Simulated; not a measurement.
Computed with an electronic-structure code on PBE0-D4/def2-TZVP structures; ΔE is electronic, products minus reactants. CCSD(T)/CBS adds triple-zeta CCSD(T) − MP2 to the extrapolated MP2 energy (def2 sets, frozen cores). This one scheme is used for every species. Double bonds are as drawn, so ΔE can hold a change between cis and trans. Each species was taken in one conformer, which may not be the lowest.

`C/C=C(\F)C=S` + `[OH][AlH2]` → `[AlH2][O]C=S` + `C/C=C\F`  (substitution at a C–C bond)

| species | CCSD(T)/CBS(def2) energy (Eh) |
| --- | --- |
| `C/C=C(\F)C=S` | -652.73842 |
| `[OH][AlH2]` | -319.03157 |
| `[AlH2][O]C=S` | -754.82851 |
| `C/C=C\F` | -216.92917 |

**Question.** Work out ΔE.

**Answer.** ΔE = (-754.82851) + (-216.92917) − (-652.73842) − (-319.03157) = 0.01231 Eh = +7.7 kcal/mol.

Largest T1 diagnostic among the species: 0.018.

In def2-TZVPP, CCSD(T) changes the Hartree–Fock value by +4.8 kcal/mol (the triples alone add +0.8 kcal/mol) and MP2 changes it by +5.9 kcal/mol. The D4 term adds +0.9 kcal/mol with B3LYP and +0.5 kcal/mol with PBE0; it sums over pairs of atoms, weighted by their polarisabilities, and B3LYP, whose exchange is more repulsive, gets the larger term.

B3LYP here is the variant with VWN-RPA as its local correlation; programs differ in this.

Wall times of runs on species here (5 to 11 atoms): PBE0-D4/def2-TZVPP single point (4 runs), 0.7 to 3.4 s each; CCSD(T)/def2-TZVPP single point (4 runs), 2.9 s to 4.2 min each. They ran on 2 to 4 threads of AMD EPYC 9R45 or Arm Neoverse V2 (where recorded). Some hosts were shared, and the program was a development build.
